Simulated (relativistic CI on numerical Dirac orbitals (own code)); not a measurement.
**Sensitivity of the levels of Ra LVIII to α and to the nuclear radius**

These numbers are calculated, not measured: Dirac-Coulomb-Breit CI, orbitals from a KLI potential per configuration, derivatives by finite differences, unscaled Slater integrals, QED left out (own radial code, finite nucleus).

CI space (outside the closed core [Ar] 3d10): 4s2.4p, 4s.4p2, 4s2.4d, 4p3, 4s2.4f, 4s.4p.4d, 4s.4p.4f, 4p.4d2. Levels of other configurations are missing.

With x = (α/α₀)² − 1 an excitation energy changes as ω = ω₀ + qx; K = 2q/ω₀ is the relative enhancement. Terms are leading LS components, so labels can repeat. The field-shift factor is F = δν/δ⟨r²⟩ for the transition from the lowest level.

Lowest level 4s2.4p 2P°_1/2.

```tsv
Level	ω₀ (cm⁻¹)	q (cm⁻¹)	F (GHz/fm²)
4s.4p2 4P_1/2	1122968	287900	-8610
4s2.4p 2P°_3/2	2000855	2.683e+06	-1030
4s.4p2 4P_3/2	2967904	2.947e+06	-9530
4s.4p2 2D_5/2	3065009	2.955e+06	-9480
4s.4p2 2D_3/2	3200445	2.946e+06	-9170
4s.4p2 2P_1/2	3224877	2.943e+06	-9570
4s2.4d 2D_3/2	3746794	2.8e+06	-1370
4s2.4d 2D_5/2	4140345	3.241e+06	-1090
4p3 2P°_3/2	4290899	3.235e+06	-17600
4s.4p.4d 4F°_3/2	4602798	3.049e+06	-9630
4s.4p.4d 4F°_5/2	4690914	3.07e+06	-9550
4s.4p.4d 4D°_1/2	4836289	3.078e+06	-9540
4s.4p.4d 4D°_3/2	4858125	3.097e+06	-9740
4s.4p2 4P_5/2	5032933	5.601e+06	-10400
4s.4p.4d 4P°_5/2	5105608	3.486e+06	-9500
4s.4p.4d 4F°_7/2	5173236	3.509e+06	-9430
4s.4p2 2S_1/2	5221753	5.625e+06	-10500
4s.4p.4d 2F°_5/2	5241156	3.515e+06	-9600
4s.4p.4d 2D°_3/2	5261205	3.524e+06	-9900
4s.4p2 2P_3/2	5262143	5.615e+06	-10500
4s2.4f 2F°_5/2	5905193	3.263e+06	-1030
4s2.4f 2F°_7/2	6036033	3.371e+06	-1040
4p3 4S°_3/2	6257245	5.882e+06	-18900
```

At this charge energies of transitions that change n are usually good to better than 1 %, and those within a shell (Δn = 0) to a few per cent.

(1) Which transition from the lowest level has the largest |K|?

Results:

(1) 4s2.4p 2P°_3/2 at 2000855 cm⁻¹, K = 2.68.
